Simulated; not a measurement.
Relaxation of B5 (start arrangement: planar ring). Method: PBE0-D3(BJ)/def2-TZVP, unrestricted.

Input:
```yaml
crystal:
  periodic: [false, false, false]
  atoms:
    - { symbol: B, position_ang: [1.4613, 0.0, 0.0] }
    - { symbol: B, position_ang: [0.4516, 1.3898, 0.0] }
    - { symbol: B, position_ang: [-1.1822, 0.8589, 0.0] }
    - { symbol: B, position_ang: [-1.1822, -0.8589, 0.0] }
    - { symbol: B, position_ang: [0.4516, -1.3898, 0.0] }
basis:
  gaussian: { orbitals: def2-TZVP }
hamiltonian:
  xc: pbe0
  dispersion: d3bj
magnetization:
  spin_polarized: true
  initial_magnetization: 1
relax:
  f_tol: 0.004
  max_steps: 150
  escape_saddle: false
```

Output:

```
[...]
WARN: the results are in doubt because the forces break the atoms' symmetry
relax step   1: F+E_penalty+E_count = -3366.38059787 eV  Δ(F+E_penalty+E_count) = +0.000e0 eV  max|allowed force component| = 4.086e0 eV/Å  Δτ_max = 0.0000 Å  (897 SCF iters, accepted)
these checks for a lower state are left out or cut short: starts, cluster_reference, orbital_swaps, neighbouring_geometries, increment
integrals: 0.05 GiB planned
845 factors; their error is unknown
mean field: 0.71 GiB planned
mean field evaluation 128: about -3367.8841 eV, gradient 2.9e-4 eV
mean field -3367.88414349 eV, -123.7674594396 hartree, gradient 3.0e-6 eV, S^2 0.771147; 1 other end points of the search recorded, 0 dependent functions left out
the calculation of the forces begins
reference -3367.88417058 eV, -123.7674604349 hartree; 13, 12 occupied and 142, 143 virtual orbitals, 845 factors
relax step   2: F+E_penalty+E_count = -3368.03077720 eV  Δ(F+E_penalty+E_count) = -1.650e0 eV  max|allowed force component| = 1.830e0 eV/Å  Δτ_max = 0.1957 Å  (92 SCF iters, accepted)
these checks for a lower state are left out or cut short: starts, cluster_reference, orbital_swaps, neighbouring_geometries, increment
integrals: 0.05 GiB planned
845 factors; their error is unknown
mean field: 0.72 GiB planned
mean field evaluation 160: about -3368.3331 eV, gradient 9.5e-2 eV
mean field -3368.33125596 eV, -123.7838905196 hartree, gradient 3.7e-6 eV, S^2 0.870599; 1 other end points of the search recorded, 0 dependent functions left out
the calculation of the forces begins
reference -3368.33128409 eV, -123.7838915534 hartree; 13, 12 occupied and 142, 143 virtual orbitals, 845 factors
relax step   3: F+E_penalty+E_count = -3368.46879011 eV  Δ(F+E_penalty+E_count) = -4.380e-1 eV  max|allowed force component| = 3.670e0 eV/Å  Δτ_max = 0.1433 Å  (155 SCF iters, accepted)
these checks for a lower state are left out or cut short: starts, cluster_reference, orbital_swaps, neighbouring_geometries, increment
integrals: 0.05 GiB planned
845 factors; their error is unknown
mean field: 0.72 GiB planned
mean field -3368.96853185 eV, -123.8073099766 hartree, gradient 1.5e-5 eV, S^2 0.907998; 0 other end points of the search recorded, 0 dependent functions left out
the calculation of the forces begins
reference -3368.96855994 eV, -123.8073110088 hartree; 13, 12 occupied and 142, 143 virtual orbitals, 845 factors
relax step   4: F+E_penalty+E_count = -3369.09313246 eV  Δ(F+E_penalty+E_count) = -6.243e-1 eV  max|allowed force component| = 2.068e0 eV/Å  Δτ_max = 0.0960 Å  (55 SCF iters, accepted)
these checks for a lower state are left out or cut short: starts, cluster_reference, orbital_swaps, neighbouring_geometries, increment
integrals: 0.05 GiB planned
845 factors; their error is unknown
mean field: 0.71 GiB planned
mean field evaluation 192: about -3369.4311 eV, gradient 2.2e-4 eV
mean field -3369.43107537 eV, -123.8243081375 hartree, gradient 2.7e-5 eV, S^2 0.935869; 0 other end points of the search recorded, 0 dependent functions left out
the calculation of the forces begins
reference -3369.43110333 eV, -123.8243091650 hartree; 13, 12 occupied and 142, 143 virtual orbitals, 845 factors
relax step   5: F+E_penalty+E_count = -3369.54272404 eV  Δ(F+E_penalty+E_count) = -4.496e-1 eV  max|allowed force component| = 1.265e0 eV/Å  Δτ_max = 0.1463 Å  (48 SCF iters, accepted)
these checks for a lower state are left out or cut short: starts, cluster_reference, orbital_swaps, neighbouring_geometries, increment
integrals: 0.05 GiB planned
845 factors; their error is unknown
mean field: 0.71 GiB planned
mean field -3369.47808695 eV, -123.8260357810 hartree, gradient 1.9e-5 eV, S^2 0.995607; 0 other end points of the search recorded, 0 dependent functions left out
the calculation of the forces begins
reference -3369.47811498 eV, -123.8260368112 hartree; 13, 12 occupied and 142, 143 virtual orbitals, 845 factors
relax step   6: F+E_penalty+E_count = -3369.58491232 eV  Δ(F+E_penalty+E_count) = -4.219e-2 eV  max|allowed force component| = 1.046e0 eV/Å  Δτ_max = 0.1659 Å  (49 SCF iters, accepted)
these checks for a lower state are left out or cut short: starts, cluster_reference, orbital_swaps, neighbouring_geometries, increment
integrals: 0.05 GiB planned
845 factors; their error is unknown
mean field: 0.71 GiB planned
mean field -3369.55709551 eV, -123.8289392923 hartree, gradient 1.4e-5 eV, S^2 0.961927; 0 other end points of the search recorded, 0 dependent functions left out
the calculation of the forces begins
reference -3369.55712345 eV, -123.8289403189 hartree; 13, 12 occupied and 142, 143 virtual orbitals, 845 factors
relax step   7: F+E_penalty+E_count = -3369.66504491 eV  Δ(F+E_penalty+E_count) = -8.013e-2 eV  max|allowed force component| = 3.847e-1 eV/Å  Δτ_max = 0.0497 Å  (46 SCF iters, accepted)
these checks for a lower state are left out or cut short: starts, cluster_reference, orbital_swaps, neighbouring_geometries, increment
integrals: 0.05 GiB planned
845 factors; their error is unknown
mean field: 0.71 GiB planned
mean field -3369.56181327 eV, -123.8291126668 hartree, gradient 1.8e-5 eV, S^2 0.961302; 0 other end points of the search recorded, 0 dependent functions left out
the calculation of the forces begins
reference -3369.56184119 eV, -123.8291136926 hartree; 13, 12 occupied and 142, 143 virtual orbitals, 845 factors
relax step   8: F+E_penalty+E_count = -3369.67002988 eV  Δ(F+E_penalty+E_count) = -4.985e-3 eV  max|allowed force component| = 2.146e-1 eV/Å  Δτ_max = 0.0133 Å  (47 SCF iters, accepted)
these checks for a lower state are left out or cut short: starts, cluster_reference, orbital_swaps, neighbouring_geometries, increment
integrals: 0.05 GiB planned
845 factors; their error is unknown
mean field: 0.71 GiB planned
mean field evaluation 224: about -3369.5627 eV, gradient 6.8e-1 eV
mean field -3369.56318349 eV, -123.8291630212 hartree, gradient 2.4e-5 eV, S^2 0.962386; 0 other end points of the search recorded, 0 dependent functions left out
the calculation of the forces begins
reference -3369.56321140 eV, -123.8291640469 hartree; 13, 12 occupied and 142, 143 virtual orbitals, 845 factors
relax step   9: F+E_penalty+E_count = -3369.67125394 eV  Δ(F+E_penalty+E_count) = -1.224e-3 eV  max|allowed force component| = 1.753e-2 eV/Å  Δτ_max = 0.0084 Å  (44 SCF iters, accepted)
these checks for a lower state are left out or cut short: starts, cluster_reference, orbital_swaps, neighbouring_geometries, increment
integrals: 0.05 GiB planned
845 factors; their error is unknown
mean field: 0.72 GiB planned
mean field -3369.56318150 eV, -123.8291629480 hartree, gradient 2.6e-5 eV, S^2 0.962020; 0 other end points of the search recorded, 0 dependent functions left out
the calculation of the forces begins
reference -3369.56320941 eV, -123.8291639737 hartree; 13, 12 occupied and 142, 143 virtual orbitals, 845 factors
relax step  10: F+E_penalty+E_count = -3369.67127438 eV  Δ(F+E_penalty+E_count) = -2.044e-5 eV  max|allowed force component| = 6.858e-3 eV/Å  Δτ_max = 0.0015 Å  (43 SCF iters, accepted)
these checks for a lower state are left out or cut short: starts, cluster_reference, orbital_swaps, neighbouring_geometries, increment
integrals: 0.05 GiB planned
845 factors; their error is unknown
mean field: 0.71 GiB planned
mean field -3369.56318959 eV, -123.8291632455 hartree, gradient 2.7e-5 eV, S^2 0.961970; 0 other end points of the search recorded, 0 dependent functions left out
the calculation of the forces begins
reference -3369.56321750 eV, -123.8291642711 hartree; 13, 12 occupied and 142, 143 virtual orbitals, 845 factors
relax step  11: F+E_penalty+E_count = -3369.67127921 eV  Δ(F+E_penalty+E_count) = -4.822e-6 eV  max|allowed force component| = 1.538e-3 eV/Å  Δτ_max = 0.0004 Å  (43 SCF iters, accepted)
integrals: 0.05 GiB planned
845 factors; their error is unknown
mean field: 0.71 GiB planned
mean field evaluation 256: about -3358.5134 eV, gradient 4.0e1 eV
mean field -3369.56318959 eV, -123.8291632455 hartree, gradient 1.9e-5 eV, S^2 0.961970; 1 other end points of the search recorded, 0 dependent functions left out
the calculation of the forces begins
reference -3369.56321750 eV, -123.8291642711 hartree; 13, 12 occupied and 142, 143 virtual orbitals, 845 factors
Total energy: -3369.67130711 eV, -123.8331364912 hartree
Atom 0 at     1.631918     0.014435    -0.000000 Å, force     0.001538    -0.000336    -0.000000 eV/Å
Atom 1 at     0.473692     1.066522     0.000000 Å, force    -0.001259     0.000642     0.000000 eV/Å
Atom 2 at    -1.005663     0.591980    -0.000000 Å, force     0.000419     0.000469    -0.000000 eV/Å
Atom 3 at    -1.335752    -0.937569     0.000000 Å, force    -0.001350    -0.000390     0.000000 eV/Å
Atom 4 at     0.235905    -0.735368    -0.000000 Å, force     0.000651    -0.000385     0.000000 eV/Å
Dipole moment:    -0.022748     0.070926     0.000000 e Å
```

Vibrations at the relaxed geometry, end of the output:

```
integrals: 0.05 GiB planned
845 factors; their error is unknown
mean field: 0.72 GiB planned
mean field -3369.56312927 eV, -123.8291610286 hartree, gradient 1.4e-6 eV, S^2 0.961864; 0 other end points of the search recorded, 0 dependent functions left out
the calculation of the forces begins
reference -3369.56315728 eV, -123.8291620582 hartree; 13, 12 occupied and 142, 143 virtual orbitals, 845 factors
Total energy: -3369.67130609 eV, -123.8331364536 hartree
Atom 0 at     1.631918     0.014435     0.000000 Å, force     0.001478    -0.000380    -0.000000 eV/Å
Atom 1 at     0.473692     1.066522     0.000000 Å, force    -0.001335     0.000612    -0.000000 eV/Å
Atom 2 at    -1.005664     0.591979     0.000000 Å, force     0.000527     0.000534     0.000000 eV/Å
Atom 3 at    -1.335752    -0.937569     0.000000 Å, force    -0.001321    -0.000456    -0.000000 eV/Å
Atom 4 at     0.235905    -0.735368     0.000000 Å, force     0.000652    -0.000309     0.000000 eV/Å
Dipole moment:    -0.022747     0.070922    -0.000000 e Å
Vibrations: 254.21 340.23 512.69 632.03 741.79 969.08 1043.62 1178.95 1357.21 cm⁻¹, zero-point energy 0.435792 eV
```

Outcome: the atoms rearrange to a network that is planar, 7 bonds (2 B with 2 neighbours, 2 B with 3 neighbours, 1 B with 4 neighbours); minimum. <S²> is 0.96 against 0.75 for a pure state. The multiplicity was held at 2; other spin states were not compared, and one may lie lower. Bonds are judged by distance (1.2 times the sum of covalent radii, 1.32 for bridging hydrogen, 1.5 where pieces are held stiffly; atoms across a flat four-ring of two O, N, S or halogen bridges, and doubly bridged s-block atoms, are not joined).
